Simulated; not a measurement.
The gradient vanishes at this geometry of Au2Cl2 (point group C2v).

```xyz
4

Au    -1.0193     0.0000    -1.4100
Au    -1.0193     0.0000     1.4100
Cl     1.0193     0.0000    -2.3254
Cl     1.0193     0.0000     2.3254
```
Charge 0, spin multiplicity 1.

Task: A frequency calculation with PBE0-D3(BJ)/def2-TZVP with def2 ECPs, restricted follows. What does it show?

Result: Saddle of order 2, 47i, 44i cm⁻¹. Modes (cm⁻¹): 47i, 44i, 36, 86, 349, 361. The lowest imaginary mode moves mainly Cl4, Cl3. Stepping along it and relaxing lowers the energy by 31.0 kcal/mol: the atoms rearrange to a network that is planar, 4 bonds (1 Au with 2 neighbours, 1 Au with 3 neighbours, 1 Cl with 1 neighbour, 1 Cl with 2 neighbours), and the point group is then Cs (minimum). The finite-difference Hessian keeps the D3 coordination weights fixed. Spin–orbit coupling is left out, which matters for heavy atoms.
